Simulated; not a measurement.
Results of a calculation; reference values are marked as such.
Question: Ac+, configuration [Rn] 7s2 (the NIST ground configuration). Level of theory: scalar-relativistic Kohn-Sham, LDA (Slater exchange, VWN5 correlation), spin-polarised, spherical densities, point nucleus; hard spherical wall at 7 bohr (a radial shooting solver on a logarithmic mesh with Libxc functionals). Some entries of the table are withheld. Estimate them.

| orbital | occ. | eigenvalue (hartree) | <r> (bohr) |
|---|---|---|---|
| 1s | 2 | -3934.032 | 0.01432 |
| 2s | 2 | -726.4918 | 0.06019 |
| 2p | 6 | -610.0594 | 0.05564 |
| 3s | 2 | -181.3291 | 0.1553 |
| 3p | 6 | -148.7426 | 0.1588 |
| 3d | 10 | (1) | 0.1443 |
| 4s | 2 | -45.20166 | 0.3378 |
| 4p | 6 | -34.54656 | 0.3628 |
| 4d | 10 | -23.35312 | 0.3776 |
| 4f | 14 | -11.30168 | 0.3788 |
| 5s | 2 | (2) | 0.7135 |
| 5p | 6 | -6.67292 | 0.8046 |
| 5d | 10 | -3.18450 | 0.9611 |
| 6s | 2 | -1.73671 | 1.593 |
| 6p | 6 | -0.97586 | 1.960 |
| 7s | 2 | -0.31964 | (3) |
| 6d | 0 | -0.28555 | 2.984 |
| 7p | 0 | -0.14236 | 4.094 |

Answer: 
(1) 3d eigenvalue (hartree): -119.0542
(2) 5s eigenvalue (hartree): -9.89834
(3) 7s <r> (bohr): 3.639

Run time: the calculation behind this needed 0.37 s on one thread (processor not recorded).
